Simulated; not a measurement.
Am3+, 92 electrons, occupied as [Rn] 5f6. Method: scalar-relativistic Kohn-Sham, LDA (Slater exchange, Perdew-Wang correlation), spin-polarised, spherical densities, point nucleus; open shells are filled with parallel spins first (spin-orbit coupling, left out, can overturn this in heavy ions); computed with a radial shooting solver on a logarithmic mesh with Libxc functionals.

Radial electron density D(r) = 4 pi r^2 rho(r):

r (bohr)  D(r) (e/bohr)  spin D(r)
0.002289          67.82  -0.000133
0.002644          77.87  -0.000150
0.003078          89.05  -0.000168
0.003555          99.86  -0.000183
0.004105          110.4  -0.000197
0.004779          120.7  -0.000207
0.005519          128.9  -0.000214
0.006374          134.9  -0.000216
0.007361          138.2  -0.000217
0.00857           138.4  -0.000221
0.009897          135.7  -0.000235
0.01143           130.9  -0.000273
0.01331           125.3  -0.000356
0.01537           121.6  -0.000497
0.01775           122.0  -0.000724
0.02066           128.6   -0.00108
0.02386           141.1   -0.00153
0.02756           157.9   -0.00210
0.03182           174.7   -0.00274
0.03705           186.6   -0.00335
0.04279           187.7   -0.00346
0.04941           178.2   -0.00212
0.05753           162.3    0.00351
0.06644           150.9     0.0181
0.07673           151.0     0.0510
0.08932           164.1      0.121
0.1032            178.8      0.241
0.1191            181.4      0.429
0.1376            165.0      0.687
0.1602            136.0       1.01
0.185             116.3       1.28
0.2136            115.8       1.42
0.2487            128.5       1.32
0.2872            132.7      0.949
0.3317            117.2      0.436
0.3862            86.45     0.0242
0.446             60.57     0.0879
0.515             47.59      0.807
0.5948            44.11       2.13
0.6925            41.19       3.79
0.7997            34.79       5.07
0.9236            26.72       5.68
1.075             19.75       5.46
1.242             15.37       4.62
1.434             12.08       3.47
1.669             8.747       2.25
1.928             5.688       1.31
2.227             3.162      0.674
2.572             1.468      0.303
2.994            0.5242      0.112
3.457            0.1568     0.0375
3.993           0.03668     0.0106
4.648          0.005933    0.00224
5.368         0.0007914   0.000395

D(r) has 4 maxima, at r = 0.00804, 0.0405, 0.114, 0.278 bohr, and minima at 0.0164, 0.0714, 0.199 bohr, inside which lie 1.83, 10.81, 30.15 electrons.

The calculation behind this took 0.4 s (wall time) on one thread (processor not recorded).
